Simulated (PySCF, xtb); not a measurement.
C2H8FNSi, SMILES C[C@@H](N)[SiH2]F.

GFN2-xTB run with xtb at its own geometry gives an orbital gap of 4.68 eV and a dipole moment of 1.79 D.

Geometry optimised at PBE0-D3(BJ)/def2-SVP. The structure was generated by enumeration; whether it is a known compound was not checked. One conformer was computed; it need not be the lowest.

Q: What does M06-2X/def2-TZVP in PySCF give? (An estimate is asked for; the answer gives what the named calculation found.)

A: gap 9.47 eV (levels -8.45 and 1.02 eV), dipole 2.10 D.
